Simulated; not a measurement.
Values are calculated unless marked as measured or tabulated.
Species: Ag3+. Configuration: [Kr] 4d8 (the NIST ground configuration).

Level of theory: scalar-relativistic Kohn-Sham, PBEsol, spin-polarised, spherical densities, finite nucleus; open shells are filled with parallel spins first (spin-orbit coupling, left out, can overturn this in heavy ions); Fermi nuclear charge, rms radius 4.5454 fm (a radial shooting solver on a logarithmic mesh with Libxc functionals).

Energy parts (hartree):
total: -5310.99595
kinetic: 5517.06798
electron-nucleus: -12777.95900
Hartree: 2095.21429
exchange-correlation: -145.31921

Orbitals (lengths in bohr, moments of r in powers of bohr; r(90%) holds 90 % of the orbital's charge):
[
 {"orbital": "1s up", "occ.": "1", "eigenvalue (hartree)": "-931.7602", "r(90%)": "0.0558", "<r>": "0.03112", "<r^4>": "4.457e-06"},
 {"orbital": "1s down", "occ.": "1", "eigenvalue (hartree)": "-931.7601", "r(90%)": "0.0558", "<r>": "0.03112", "<r^4>": "4.457e-06"},
 {"orbital": "2s up", "occ.": "1", "eigenvalue (hartree)": "-138.4480", "r(90%)": "0.209", "<r>": "0.1350", "<r^4>": "0.0007926"},
 {"orbital": "2s down", "occ.": "1", "eigenvalue (hartree)": "-138.4330", "r(90%)": "0.209", "<r>": "0.1350", "<r^4>": "0.0007925"},
 {"orbital": "2p up", "occ.": "3", "eigenvalue (hartree)": "-124.3598", "r(90%)": "0.192", "<r>": "0.1177", "<r^4>": "0.0005681"},
 {"orbital": "2p down", "occ.": "3", "eigenvalue (hartree)": "-124.3482", "r(90%)": "0.192", "<r>": "0.1177", "<r^4>": "0.0005680"},
 {"orbital": "3s up", "occ.": "1", "eigenvalue (hartree)": "-26.55671", "r(90%)": "0.543", "<r>": "0.3688", "<r^4>": "0.03711"},
 {"orbital": "3s down", "occ.": "1", "eigenvalue (hartree)": "-26.54826", "r(90%)": "0.543", "<r>": "0.3687", "<r^4>": "0.03707"},
 {"orbital": "3p up", "occ.": "3", "eigenvalue (hartree)": "-21.93071", "r(90%)": "0.554", "<r>": "0.3678", "<r^4>": "0.03970"},
 {"orbital": "3p down", "occ.": "3", "eigenvalue (hartree)": "-21.92120", "r(90%)": "0.553", "<r>": "0.3677", "<r^4>": "0.03964"},
 {"orbital": "3d up", "occ.": "5", "eigenvalue (hartree)": "-14.63113", "r(90%)": "0.547", "<r>": "0.3459", "<r^4>": "0.03807"},
 {"orbital": "3d down", "occ.": "5", "eigenvalue (hartree)": "-14.61712", "r(90%)": "0.547", "<r>": "0.3458", "<r^4>": "0.03798"},
 {"orbital": "4s up", "occ.": "1", "eigenvalue (hartree)": "-4.93555", "r(90%)": "1.31", "<r>": "0.9061", "<r^4>": "1.290"},
 {"orbital": "4s down", "occ.": "1", "eigenvalue (hartree)": "-4.87775", "r(90%)": "1.31", "<r>": "0.9053", "<r^4>": "1.288"},
 {"orbital": "4p up", "occ.": "3", "eigenvalue (hartree)": "-3.58299", "r(90%)": "1.45", "<r>": "0.9868", "<r^4>": "1.925"},
 {"orbital": "4p down", "occ.": "3", "eigenvalue (hartree)": "-3.52368", "r(90%)": "1.45", "<r>": "0.9864", "<r^4>": "1.928"},
 {"orbital": "4d up", "occ.": "5", "eigenvalue (hartree)": "-1.63338", "r(90%)": "1.93", "<r>": "1.245", "<r^4>": "5.955"},
 {"orbital": "4d down", "occ.": "3", "eigenvalue (hartree)": "-1.57558", "r(90%)": "1.95", "<r>": "1.252", "<r^4>": "6.183"},
 {"orbital": "5s up", "occ.": "0", "eigenvalue (hartree)": "-1.16407", "r(90%)": "3.32", "<r>": "2.310", "<r^4>": "52.14"},
 {"orbital": "5s down", "occ.": "0", "eigenvalue (hartree)": "-1.13467", "r(90%)": "3.36", "<r>": "2.339", "<r^4>": "54.84"},
 {"orbital": "5p up", "occ.": "0", "eigenvalue (hartree)": "-0.87411", "r(90%)": "3.90", "<r>": "2.701", "<r^4>": "98.60"},
 {"orbital": "5p down", "occ.": "0", "eigenvalue (hartree)": "-0.85259", "r(90%)": "3.96", "<r>": "2.740", "<r^4>": "104.4"}
]

The highest occupied level is 4d down at -42.874 eV. The spin density at the nucleus is -1.6670 e/bohr^3 (1s -0.0609, 2s -0.7965, 3s 0.1736, 4s -0.9831).

The run behind this took 0.27 s on one thread (processor not recorded).
